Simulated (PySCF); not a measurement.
Bh⁷⁴⁺ (bohrium, charge +74) across methods

[Ar] 3d10 4s2 4p3, high-spin 4S determinant. Computed with PySCF 2.14 in an uncontracted even-tempered set (17 s from 14 bohr⁻², ratio 2.5; 14 p from 19 bohr⁻², ratio 2.5; 7 d from 33 bohr⁻², ratio 2.5; 4 f from 85 bohr⁻², ratio 2.7; 4 g from 130 bohr⁻², ratio 2.7), with scalar relativity by spin-free X2C-1e.

```tsv
method	E (hartree)	mean ε 4s α (eV)	mean ε 4s β (eV)	mean ε 4p α (eV)	Σ⟨r²⟩ (bohr²)	⟨S²⟩
PBE0	-36313.29	-6739.1	-6705.6	-6005.8	0.6214	3.750
UHF	-36305.87437	-6794.6	-6728.9	-6040.3	0.6217	3.750
B3LYP	-36313.69	-6735.5	-6704.7	-6003.8	0.6214	3.750
LDA	-36290.06	-6717.4	-6696.3	-5993.3	0.6216	3.750
r2SCAN	-36313.01	-6727.9	-6693.6	-5998.3	0.6217	3.750
PBE	-36315.15	-6720.1	-6697.2	-5993.8	0.6214	3.750
```

Estimate the same row for revPBE.

E (hartree) = -36316.70; mean ε 4s α (eV) = -6720.3; mean ε 4s β (eV) = -6696.1; mean ε 4p α (eV) = -5993.9; Σ⟨r²⟩ (bohr²) = 0.6213; ⟨S²⟩ = 3.750.

Spin-orbit coupling, which splits the p, d and f shells strongly at this Z, is absent. Spin-orbit coupling is strong in this species (close to jj coupling), so the high-spin LS determinant is a model state, not a physical level.
